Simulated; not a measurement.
Mulliken charges of C2H5FTe, SMILES `CC(F)[TeH]` from ωB97M-V/def2-TZVPP (PBE0-D4/def2-TZVP geometry).

| atom | x (Å) | y (Å) | z (Å) | charge (e) |
| --- | --- | --- | --- | --- |
| C1 | 0.571 | 0.569 | -0.602 | -0.276 |
| C2 | 0.106 | -0.679 | 0.085 | -0.014 |
| F3 | 0.120 | -1.737 | -0.799 | -0.214 |
| Te4 | -1.946 | -0.571 | 0.822 | 0.047 |
| H5 | -0.084 | 0.821 | -1.437 | 0.124 |
| H6 | 0.575 | 1.405 | 0.100 | 0.101 |
| H7 | 1.589 | 0.425 | -0.976 | 0.114 |
| H8 | 0.737 | -0.950 | 0.933 | 0.134 |
| H9 | -1.579 | 0.671 | 1.857 | -0.017 |

By hand: the dipole of these point charges (1 e Å = 4.8032 D).

Σ q r = (0.078, 0.351, 0.189) e Å, of length 0.406 e Å = 1.95 D.

How does the dipole of the full density compare? (Estimate.)

The calculation gave: (0.205, 0.305, 0.123) e Å, 1.86 D; the point charges give 1.05 times that, at 22° from its direction.

Point charges leave out the atoms' own dipoles, such as those of lone pairs, and Mulliken's split depends on the basis, so the two needn't agree.

Wall times of runs on this molecule (9 atoms): PBE0-D4/def2-TZVPP single point, 2.5 s; B97M-V/def2-TZVPP single point, 6.5 s; PBE0-D4/def2-TZVP relaxation, 33 s; PBE0-D4/def2-TZVP vibrational analysis, 2.1 min. They ran on 4 threads of virtual AMD Turin. The hosts were shared, so the times are rough. The program was a development build.
